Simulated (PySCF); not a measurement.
Isomers of C8H10N2, one conformer each; single-point electronic energies without zero-point terms and without any empirical dispersion term.

All values: PBE0/pcSseg-1 (PySCF, non-relativistic), each on one gas-phase PBE0-D3(BJ)/def2-SVP geometry that isn't relaxed in the solvent. The solvent is an IEF-PCM continuum (van der Waals radii × 1.2). Only the electrostatic response of the medium enters.

| isomer | relative energy, gas (kcal/mol) | dipole (D) |
| --- | --- | --- |
| `C1[C@H](CC[C@@H](C1)C#N)C#N` | 0.0 | 0.00 |
| `c1(ccncc1C)/C=N\C` | 8.7 | 0.78 |
| `C=Cc1ccnn1C1CC1` | 33.2 | 2.05 |

Q: How do the relative energies look in water (ε = 78.36)?

A: 
```
                       isomer  relative energy, solvent (kcal/mol)  E(solvent) − E(gas) (kcal/mol)  dipole in solvent (D)
`C1[C@H](CC[C@@H](C1)C#N)C#N`                                  0.0                           -11.2                   0.00
          `c1(ccncc1C)/C=N\C`                                 12.3                            -7.6                   1.13
            `C=Cc1ccnn1C1CC1`                                 38.0                            -6.4                   3.04
```

The order is unchanged. Conformers: `[N:1]#[C:2][C@H:3]1[CH2:4][CH2:5][C@H:6]([C:7]#[N:8])[CH2:9][CH2:10]1` with C2–C3–C4–C5 68°, C3–C4–C5–C6 55°, C4–C5–C6–C7 68°, C5–C6–C9–C10 55°; `[CH3:1]/[N:2]=[CH:3]\[c:4]1[cH:5][cH:6][n:7][cH:8][c:9]1[CH3:10]` with N2–C3–C4–C5 -55°; `[CH2:1]=[CH:2][c:3]1[cH:4][cH:5][n:6][n:7]1[CH:8]1[CH2:9][CH2:10]1` with C1–C2–C3–C4 -7°, N6–N7–C8–C9 -37°. `C1[C@H](CC[C@@H](C1)C#N)C#N` gains most from the continuum, while `C=Cc1ccnn1C1CC1` has the largest gas-phase dipole. The gains span 4.8 kcal/mol, the gas-phase energies 33.2 kcal/mol.

Run times: 6 timed runs behind this (PBE0/pcSseg-1 NMR shielding; inputs of 20 atoms) took 33 s to 1.8 min of wall time each (median 46 s), on one thread of Arm Neoverse V1 (where recorded). Some hosts were shared, so the times are rough.
